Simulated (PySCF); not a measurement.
Compound: In(OMe2)F3, C₂H₆F₃InO.
Bonds: In1–O2, In1–F11, In1–F12, In1–F13, O2–C3, O2–C4. Hydrogens: H5, H6, H7 on C3; H8, H9, H10 on C4.

Level of theory: PBE0-D3(BJ)/def2-SVP geometry optimisation, gas phase, def2 core potentials past Kr (PySCF 2.14.0).

Q: List the bond lengths, angles and torsions at this level.

A: 
```csv
bond,length (Å)
In1–O2,2.225
"In1–F11, In1–F12, In1–F13",1.955
"O2–C3, O2–C4",1.418
C3–H5 and 5 like bonds,1.100
```

Bonds in one row agree within 0.01 Å and their mean is given. A selection of angles:
```csv
angle,degrees
O2–In1–F11,91.5
O2–In1–F12,105.2
F11–In1–F12,116.4
F11–In1–F13,124.4
In1–O2–C3,121.7
C3–O2–C4,116.8
O2–C3–H5,106.7
O2–C3–H6,110.5
O2–C3–H7,109.8
H5–C3–H6,110.7
H5–C3–H7,109.2
```

Torsions: F11–In1–O2–C3 -152° (antiperiplanar).

O2 (oxygen bonded to 2 C and In) is planar (angles 121.7°, 121.5° and 116.8°, sum 360.0°, 0.02 Å off the plane of its three neighbours). Of the pairs four or more bonds apart, H10···F11 is among the closest relative to their van der Waals radii: 2.41 Å, 90 % of the sum of Bondi's values. In1 (indium bonded to 3 F and O) has angles from 91.5° to 124.4°.

Stationary, but not proved a minimum.

Run time: the PBE0-D3(BJ)/def2-SVP geometry optimisation behind this (13 atoms in its input) took 4.3 min (wall time) on one thread of Arm Neoverse V2, with a peak memory of 0.6 GiB. The host was shared with other jobs, which can slow a run.
